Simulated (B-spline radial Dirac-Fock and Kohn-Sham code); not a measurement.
Elastic and transport cross sections of hassium for electrons

Calculated with a radial B-spline solver, using relativistic (Dirac) partial waves in the static field of the Dirac-Fock atom with Furness-McCarthy exchange, without polarisation or absorption potentials. σ_tr1 and σ_tr2 weight the cross section with 1 − P₁ and 1 − P₂ of cos θ; "backward" is the share scattered beyond 90°.

| energy (eV) | σ (a₀²) | σ_tr1 (a₀²) | σ_tr2 (a₀²) | σ/σ_tr1 | backward (%) |
| --- | --- | --- | --- | --- | --- |
| 5480 | 5.42 | 0.515 | 0.632 | 10.5 | 3.6 |
| 5510 | 5.41 | 0.511 | 0.629 | 10.6 | 3.6 |
| 5650 | 5.34 | 0.496 | 0.614 | 10.8 | 3.5 |
| 6110 | 5.14 | 0.449 | 0.568 | 11.5 | 3.2 |
| 6390 | ? | ? | ? | ? | ? |
| 7470 | 4.65 | 0.346 | 0.463 | 13.4 | 2.5 |
| 8670 | 4.31 | 0.284 | 0.395 | 15.2 | 2.1 |
| 10000 | 4.01 | 0.235 | 0.338 | 17.1 | 1.8 |
| 10200 | 3.97 | 0.229 | 0.331 | 17.4 | 1.8 |
| 16500 | 3.08 | 0.118 | 0.189 | 26.1 | 1.0 |
| 20000 | 2.77 | 0.0900 | 0.149 | 30.8 | 0.86 |
| 21000 | 2.70 | 0.0840 | 0.140 | 32.1 | 0.82 |

Question: Fill in the row for 6.39 keV.

Answer: σ = 5.03 a₀², σ_tr1 = 0.424 a₀², σ_tr2 = 0.543 a₀², σ/σ_tr1 = 11.9, backward 3.1 %. The ratio σ/σ_tr1 is roughly the number of elastic collisions that randomise the direction.
